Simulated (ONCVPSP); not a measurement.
How hard is this neodymium (Nd) ONCV potential?

```
Element                 : neodymium (Nd)
Generator               : ONCVPSP 4.0.1
Type                    : optimised norm-conserving Vanderbilt (ONCV)
Functional              : PW91
Relativity              : scalar-relativistic
Frozen core             : [Kr]
Valence charge          : 24
Reference configuration : 4d10 4f4 5s2 5p6 6s2
Partial waves           : 5s+6s: rc 2.30 bohr, ncon 4, nbas 8, qcut 5.7 1/bohr, 3 projectors, debl 1.3 Ha; 5p: rc 1.75 bohr, ncon 4, nbas 7, qcut 4.1 1/bohr, 1 projector; 4d: rc 0.75 bohr, ncon 5, nbas 9, qcut 13.4 1/bohr, 3 projectors, debl 0.4 Ha; 4f: rc 1.45 bohr, ncon 3, nbas 8, qcut 12.3 1/bohr, 2 projectors, debl 0.9 Ha
Local potential         : polynomial inside 0.55 bohr (lpopt 5, dvloc0 0 Ha)
Core correction         : Teter function, fcfact 3, rcfact 1.2
```

In the d channel the program set the typed energies aside and used -4.289, 0.250, 0.650 Ha.

For each optimised wave give the share of its norm inside rc, the residual kinetic energy above qcut (Ha) and the cutoffs (Ha) for errors of 10, 1, 0.1 and 0.01 mHa per electron.

```tsv
wave	norm inside rc	residual KE	10 mHa	1 mHa	0.1 mHa	0.01 mHa
5s	0.941	5.3e-07	7.9	10.6	12.7	14.2
6s	0.053	5.9e-07	5.3	9.3	12.0	14.0
s projector 3	0.171	7.3e-06	8.8	12.0	14.1	16.6
5p	0.565	9.7e-03	8.2	38.3	47.9	63.6
4d	0.606	8.2e-04	72.5	88.4	160.3	473.0
d projector 2	0.047	4.8e-04	61.0	82.4	124.8	615.0
d projector 3	0.017	1.8e-04	52.2	73.5	96.5	401.9
4f	0.775	9.0e-05	51.3	59.4	70.5	not reached
f projector 2	0.089	6.2e-07	47.4	57.1	64.2	69.7
```

The occupied waves need 88 Ha and 160 Ha for 1 and 0.1 mHa. Note: ghosts flagged at negative energy: s at -1083.4 eV, p at -604.9 eV, d at -607.0 eV; GHOST(+) flagged for s at 62.0 eV. A true bound ghost makes a file unfit for plane-wave use. Tests left out (the all-electron energies of this program are off by 10 to 40 meV for near-neutral 4f atoms).

Run time: the ONCVPSP run behind this needed 6.6 s of wall time on one thread (processor not recorded).
